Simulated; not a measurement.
A run for the program: R-CAM-B3LYP/def2-TZVPPD on N2 (SMILES N#N). The basis file is the Basis Set Exchange's JSON of that set.

Input:
```yaml
crystal:
  periodic: [false, false, false]
  atoms:
    - {symbol: N, position_ang: [0.00000000, -0.00000000, 0.54545039]}
    - {symbol: N, position_ang: [-0.00000000, 0.00000000, -0.54545039]}
basis:
  gaussian:
    orbitals: def2-TZVPPD.json
hamiltonian:
  xc: {name: CAM-B3LYP}
scf: {lower_state_search: off}
```

Output:

```
WARN dft: RAYON_NUM_THREADS=4 ignored (pool sized by the plan → 4); use --threads N
Functional definition: CAM-B3LYP
these checks for a lower state are left out or cut short: stability, starts, cluster_reference, orbital_swaps, neighbouring_geometries, increment
integrals: 0.01 GiB planned
358 factors; their error is unknown
integrals: 0.04 GiB planned
94 factors; integrals over basis functions are off by at most 4.0e-5 eV
mean field: 0.15 GiB planned
mean field evaluation 1: about -2979.7441 eV, gradient 2.0e1 eV
mean field evaluation 2: about -2980.2440 eV, gradient 1.1e1 eV
mean field evaluation 4: about -2980.4505 eV, gradient 7.4e-2 eV
mean field evaluation 8: about -2980.4610 eV, gradient 3.3e-4 eV
mean field -2980.46099209 eV, -109.5299212303 hartree, gradient 3.6e-7 eV, S^2 0.000000; 0 other end points of the search recorded, 0 dependent functions left out
reference -2980.46105794 eV, -109.5299236503 hartree; 7, 7 occupied and 67, 67 virtual orbitals, 358 factors
Total energy: -2980.46105794 eV, -109.5299236503 hartree
Checks for a lower state left out: stability, starts, cluster_reference, orbital_swaps, neighbouring_geometries, increment
```

Self-consistency was reached.

Cost: roughly 0.7 core-seconds.
